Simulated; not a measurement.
Relaxation of H4NOSbSe (8 atoms, charge 0, multiplicity 1), to a largest force component of 0.015 eV/Å in at most 40 steps.

All numbers below come from an electronic-structure code, RKS PBE0-D4/def2-SVP.

```xyz
8
Properties=species:S:1:pos:R:3
N 0.223 1.413 -0.723
Sb 0.384 -0.591 -1.131
O 1.507 -0.849 0.500
Se -1.692 -1.151 0.181
H -0.691 1.763 -1.243
H -0.004 1.575 0.288
H 1.579 -1.829 0.658
H -2.298 -1.949 -0.969
```

Q: Where does it end, and by what steps?

A: It did not converge within its limit. The force dipped under the threshold on the way, but the program's further checks kept it going. After 39 steps the energy has fallen by 0.396 eV; H8 moved furthest, 0.97 Å.

```
step  energy less start (eV)  largest force component (eV/Å)  accepted
   0                  0.0000                           2.402       yes
   2                 -0.3273                           0.499       yes
   4                 -0.3242                           0.919        no
   6                 -0.3753                           0.159       yes
   8                 -0.3716                           0.667        no
  10                 -0.3665                           0.809        no
  12                 -0.3815                           0.104       yes
  14                 -0.3826                           0.082       yes
  16                 -0.3838                           0.065       yes
  18                 -0.3845                           0.097       yes
  20                 -0.3859                           0.074       yes
  22                 -0.3865                           0.101       yes
  24                 -0.3879                           0.105       yes
  26                 -0.3731                           0.932        no
  28                 -0.3893                           0.134       yes
  30                 -0.3900                           0.049       yes
  32                 -0.3909                           0.082       yes
  34                 -0.3917                           0.104       yes
  36                 -0.3931                           0.152       yes
  38                 -0.3955                           0.047       yes
  39                 -0.3957                           0.309       yes
```

```xyz
8
Properties=species:S:1:pos:R:3
N 0.226 1.425 -0.511
Sb 0.187 -0.423 -1.348
O 1.457 -1.339 -0.135
Se -1.962 -1.134 -0.076
H -0.040 2.191 -1.133
H -0.213 1.549 0.404
H 1.137 -1.329 0.784
H -1.783 -2.558 -0.423
```

Time of the run: 2.2 min on 2 threads of Arm Neoverse V2, with other jobs on the host, peak memory 0.27 GiB.
